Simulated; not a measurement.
Geometry optimisation, DFT PBE, scalar-relativistic, plane waves, PAW.

input.yaml

```yaml
crystal:
  lattice:
    - [11.18, 0.0, 0.0]
    - [0.0, 11.18, 0.0]
    - [0.0, 0.0, 21.385]
  atoms:
    - { symbol: Rb, position: [0.25, 0.25, 0.04676175] }
    - { symbol: Rb, position: [0.75, 0.25, 0.04676175] }
    - { symbol: Rb, position: [0.25, 0.75, 0.04676175] }
    - { symbol: Rb, position: [0.75, 0.75, 0.04676175] }
    - { symbol: Rb, position: [0.0, 0.0, 0.17746084] }
    - { symbol: Rb, position: [0.5, 0.0, 0.17746084] }
    - { symbol: Rb, position: [0.0, 0.5, 0.17746084] }
    - { symbol: Rb, position: [0.5, 0.5, 0.17746084] }
    - { symbol: Rb, position: [0.25, 0.25, 0.30815993] }
    - { symbol: Rb, position: [0.75, 0.25, 0.30815993] }
    - { symbol: Rb, position: [0.25, 0.75, 0.30815993] }
    - { symbol: Rb, position: [0.75, 0.75, 0.30815993] }
    - { symbol: Rb, position: [0.15491376, 0.16057169, 0.61515081] }
    - { symbol: Rb, position: [0.5, 0.0, 0.43885901] }
    - { symbol: Rb, position: [0.0, 0.5, 0.43885901] }
    - { symbol: Rb, position: [0.5, 0.5, 0.43885901] }
    - { symbol: Rb, position: [1.0, 1.0, 0.43885901] }
basis:
  ecutwfc: 420.0
kpoints:
  mp_grid: { grid: [2, 2, 1] }
hamiltonian:
  xc: pbe
scf:
  occupations: { method: fermi_dirac, width: 0.1 }
  lower_state_search: "off"
relax:
  f_tol: 0.03
  max_steps: 60
  adjacent_minimum: "off"
  constraints: [{ sites: [0, 1, 2, 3] }]
```

Command:

```bash
$ dft run input.yaml --threads 4 --pin off --max-ram 10240MiB --backend cpu --events-out ev --progress --plain --runs-dir out
```

Where does it end, and by what steps?

The run converged. The force dipped under the threshold on the way, but the program's further checks kept it going. Limits of this set-up: coarse k mesh, slab without dipole correction. After 11 steps the energy has fallen by 0.162 eV; Rb13 moved furthest, 1.82 Å. Joined: Rb9–Rb13 (6.73 → 5.18 Å), Rb13–Rb16 (6.60 → 4.82 Å).

```csv
step,energy less start (eV),largest force component (eV/Å),accepted
0,0.0000,0.065,yes
1,-0.0106,0.066,yes
2,-0.0455,0.067,yes
3,-0.0735,0.065,yes
4,-0.0969,0.059,yes
5,-0.1166,0.050,yes
6,-0.1329,0.039,yes
7,-0.1453,0.027,yes
8,-0.1453,0.027,yes
9,-0.1540,0.016,yes
10,-0.1600,0.007,yes
11,-0.1624,0.006,yes
```

```xyz
17
Lattice="11.1800 0.0000 0.0000 0.0000 11.1800 0.0000 0.0000 0.0000 21.3850" Properties=species:S:1:pos:R:3
Rb 2.795 2.795 1.000
Rb 8.385 2.795 1.000
Rb 2.795 8.385 1.000
Rb 8.385 8.385 1.000
Rb 0.041 0.042 3.930
Rb 5.532 0.044 3.921
Rb 0.043 5.533 3.922
Rb 5.531 5.530 3.916
Rb 2.781 2.782 6.850
Rb 8.367 2.794 6.653
Rb 2.793 8.368 6.653
Rb 8.354 8.356 6.472
Rb 2.769 2.771 12.028
Rb 5.712 -0.149 9.546
Rb -0.150 5.713 9.545
Rb 5.699 5.701 9.572
Rb 11.026 11.026 9.530
```

Whether the end is a true minimum wasn't checked by a vibrational analysis.

The run took 100 s on 4 threads of AMD EPYC 7B13 (Zen 3) (shared host), peak memory 4.5 GiB.
